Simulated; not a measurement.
Results of a calculation; reference values are marked as such.
Ionisation ladder of astatine, from At to At21+. Each ion is in the ground configuration listed by NIST, and IE = E(next ion) - E(this ion). Level of theory: scalar-relativistic Kohn-Sham, SCAN, spin-polarised, spherical densities, finite nucleus; open shells are filled with parallel spins first (spin-orbit coupling, left out, can overturn this in heavy ions); meta-GGA in the generalised Kohn-Sham scheme; Fermi nuclear charge, rms radius 5.5391 fm (a radial shooting solver on a logarithmic mesh with Libxc functionals).

| species | configuration | E (hartree) | IE, Delta-SCF (eV) | -e(HOMO) (eV) | HOMO | <r> HOMO (bohr) | IE, NIST (eV) | kind | error (eV) |
|---|---|---|---|---|---|---|---|---|---|
| At | [Hg] 6p5 | -22863.4633 | 9.969 | 6.455 | 6p down | 2.64 | 9.318 | exp. | +0.651 |
| At+ | [Hg] 6p4 | -22863.0969 | 17.574 | 13.752 | 6p down | 2.48 | 17.88 | semi-emp. | -0.306 |
| At2+ | [Hg] 6p3 | -22862.4511 | 29.037 | 24.591 | 6p up | 2.33 | 26.58 | semi-emp. | +2.457 |
| At3+ | [Hg] 6p2 | -22861.3840 | 38.044 | 33.557 | 6p up | 2.24 | 39.650 | semi-emp. | -1.606 |
| At4+ | [Hg] 6p1 | -22859.9859 | 47.447 | 42.684 | 6p up | 2.17 | 50.390 | semi-emp. | -2.943 |
| At5+ | [Hg] | -22858.2423 | 74.435 | 69.185 | 6s | 1.78 | 72 | theory | +2.435 |
| At6+ | [Xe] 4f14 5d10 6s1 | -22855.5069 | 87.625 | 82.137 | 6s up | 1.74 | 85 | theory | +2.525 |
| At7+ | [Xe] 4f14 5d10 | -22852.2867 | 133.35 | 123.93 | 5d | 1.08 | 130 | theory | +3.2 |
| At8+ | [Xe] 4f14 5d9 | -22847.3864 | 152.63 | 142.98 | 5d down | 1.06 | 149 | theory | +3.6 |
| At9+ | [Xe] 4f14 5d8 | -22841.7773 | 172.39 | 162.52 | 5d down | 1.04 | 169 | theory | +3.4 |
| At10+ | [Xe] 4f14 5d7 | -22835.4420 | 192.57 | 182.52 | 5d down | 1.02 | 192 | theory | +0.5 |
| At11+ | [Xe] 4f14 5d6 | -22828.3650 | 212.99 | 202.88 | 5d down | 1.00 | 212 | theory | +1.0 |
| At12+ | [Xe] 4f14 5d5 | -22820.5377 | 242.17 | 231.37 | 5d up | 0.987 | 236 | theory | +6.2 |
| At13+ | [Xe] 4f14 5d4 | -22811.6382 | 264.27 | 253.30 | 5d up | 0.973 | 263 | theory | +1.3 |
| At14+ | [Xe] 4f14 5d3 | -22801.9264 | 286.73 | 275.59 | 5d up | 0.959 | 287 | theory | -0.3 |
| At15+ | [Xe] 4f14 5d2 | -22791.3893 | 309.48 | 298.21 | 5d up | 0.945 | 311 | theory | -1.5 |
| At16+ | [Xe] 4f14 5d1 | -22780.0160 | 332.43 | 321.12 | 5d up | 0.932 | 335 | theory | -2.6 |
| At17+ | [Xe] 4f14 | -22767.7995 | 450.42 | 437.95 | 5p | 0.822 | 452 | theory | -1.6 |
| At18+ | [Kr] 4d10 4f14 5s2 5p5 | -22751.2468 | 476.57 | 463.46 | 5p down | 0.814 | 481 | theory | -4.4 |
| At19+ | [Kr] 4d10 4f14 5s2 5p4 | -22733.7331 | 502.74 | 490.63 | 5p down | 0.805 | 510 | theory | -7.3 |
| At20+ | [Kr] 4d10 4f14 5s2 5p3 | -22715.2578 | 537.15 | 524.23 | 5p up | 0.799 | 540 | theory | -2.9 |
| At21+ | [Kr] 4d10 4f14 5s2 5p2 | -22695.5180 | 564.23 | 550.69 | 5p up | 0.792 | 600 | theory | -35.8 |

Reference values: NIST Atomic Spectra Database (exp. = measured, semi-emp. = semi-empirical, theory = theoretical value adopted there). Errors are taken from the NIST values before rounding. The ionisation energy per charge of the ion left behind rises most, in proportion, at At7+ ([Xe] 4f14 5d10), from 12.518 to 16.668 eV. Against the entries that are not theoretical the mean signed error is +0.9 % and the largest +9.2 %. Open shells are spherical and high-spin; term and fine-structure splittings are not resolved. Spin-orbit splitting is averaged out at the scalar-relativistic level.

Run times: 23 timed runs behind this took 0.26 to 0.55 s of wall time each (median 0.29 s), on one thread (processor not recorded).
